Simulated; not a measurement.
Reactions of CH$_{5}$FSSi (`F[SiH2]CS`).

Isolated molecules relaxed with PBE0-D4/def2-TZVP; ΔE leaves out vibrations. CCSD(T)/CBS adds triple-zeta CCSD(T) − MP2 to the extrapolated MP2 energy (def2 sets, frozen cores). This one scheme is used for every species. DFT in def2-TZVPP. For Se outer-core shells are correlated without core-valence functions, which leaves a few kJ/mol of doubt a bond. Scalar relativity is left out up to krypton. Each species was taken in one conformer, which may not be the lowest.

```json
{"reaction": "`F[SiH2]CS` + `NC(O)O` → `NC(O)(O)[SiH2]F` + CH₃SH", "r2SCAN-D4 (kJ/mol)": "31", "MP2/CBS(def2) (kJ/mol)": "35", "ωB97M-V (kJ/mol)": "30", "PBE0-D4 (kJ/mol)": "32", "CCSD(T)/CBS(def2) (kJ/mol)": "33"}
{"reaction": "`F[SiH2]CS` + `N=CBO` → `OB/C=N/CS` + `F[SiH3]`", "r2SCAN-D4 (kJ/mol)": "59", "MP2/CBS(def2) (kJ/mol)": "60", "ωB97M-V (kJ/mol)": "64", "PBE0-D4 (kJ/mol)": "60", "CCSD(T)/CBS(def2) (kJ/mol)": "61"}
{"reaction": "`F[SiH2]CS` + `O[SiH2]S` → `O[SiH2]S[SiH2]F` + CH₃SH", "r2SCAN-D4 (kJ/mol)": "-70", "MP2/CBS(def2) (kJ/mol)": "-72", "ωB97M-V (kJ/mol)": "-66", "PBE0-D4 (kJ/mol)": "-70", "CCSD(T)/CBS(def2) (kJ/mol)": "-68"}
{"reaction": "`F[SiH2]CS` + NH₃ → `NC[SiH2]F` + H₂S", "r2SCAN-D4 (kJ/mol)": "40", "MP2/CBS(def2) (kJ/mol)": "45", "ωB97M-V (kJ/mol)": "37", "PBE0-D4 (kJ/mol)": "38", "CCSD(T)/CBS(def2) (kJ/mol)": "40"}
{"reaction": "`F[SiH2]CS` + `BC(=C)S` → `BC(=C)S[SiH2]F` + CH₃SH", "r2SCAN-D4 (kJ/mol)": "-59", "MP2/CBS(def2) (kJ/mol)": "-61", "ωB97M-V (kJ/mol)": "-57", "PBE0-D4 (kJ/mol)": "-60", "CCSD(T)/CBS(def2) (kJ/mol)": "-58"}
{"reaction": "`F[SiH2]CS` + `N[SiH](F)F` → `F[SiH2]N[SiH](F)F` + CH₃SH", "r2SCAN-D4 (kJ/mol)": "-72", "MP2/CBS(def2) (kJ/mol)": "-74", "ωB97M-V (kJ/mol)": "-72", "PBE0-D4 (kJ/mol)": "-69", "CCSD(T)/CBS(def2) (kJ/mol)": "-74"}
{"reaction": "`F[SiH2]CS` + `C1[SiH2][SiH2]1` → `F[SiH2][SiH]1C[SiH2]1` + CH₃SH", "r2SCAN-D4 (kJ/mol)": "-9", "MP2/CBS(def2) (kJ/mol)": "-1", "ωB97M-V (kJ/mol)": "1", "PBE0-D4 (kJ/mol)": "-13", "CCSD(T)/CBS(def2) (kJ/mol)": "-4"}
{"reaction": "`F[SiH2]CS` + `B[SeH]` → `B[Se][SiH2]F` + CH₃SH", "r2SCAN-D4 (kJ/mol)": "-55", "MP2/CBS(def2) (kJ/mol)": "-62", "ωB97M-V (kJ/mol)": "-53", "PBE0-D4 (kJ/mol)": "-57", "CCSD(T)/CBS(def2) (kJ/mol)": "-57"}
{"reaction": "`F[SiH2]CS` + CH₃NH₂ → `CNCS` + `F[SiH3]`", "r2SCAN-D4 (kJ/mol)": "68", "MP2/CBS(def2) (kJ/mol)": "68", "ωB97M-V (kJ/mol)": "68", "PBE0-D4 (kJ/mol)": "67", "CCSD(T)/CBS(def2) (kJ/mol)": "67"}
{"reaction": "`F[SiH2]CS` + H₂ → `C[SiH2]F` + H₂S", "r2SCAN-D4 (kJ/mol)": "-80", "MP2/CBS(def2) (kJ/mol)": "-75", "ωB97M-V (kJ/mol)": "-81", "PBE0-D4 (kJ/mol)": "-80", "CCSD(T)/CBS(def2) (kJ/mol)": "-80"}
```

Largest T1 diagnostic: 0.014, for `N=CBO`.

Wall times of runs on species here (2 to 12 atoms): PBE0-D4/def2-TZVPP single point (24 runs), 0.05 to 8.5 s each on 2 to 4 threads; r2SCAN-D4/def2-TZVPP single point (24 runs), 0.2 to 11 s each on 2 to 4 threads; B97M-V/def2-TZVPP single point (19 runs), 0.15 to 12 s each on 2 to 4 threads; PBE0-D4/def2-TZVP relaxation (24 runs), 0.15 s to 1.7 min each on 2 to 4 threads; CCSD(T)/def2-TZVPP single point (24 runs), 0.1 s to 7.5 min each on 2 to 4 threads, plus one NVIDIA H100 GPU for 2 of the runs; PBE0-D4/def2-TZVP vibrational analysis (19 runs), 0.15 s to 2.6 min each on 2 to 4 threads. They ran on various AMD EPYC, Arm Neoverse and Intel Xeon processors (where recorded). Some hosts and some GPUs were shared, and the program was a development build.
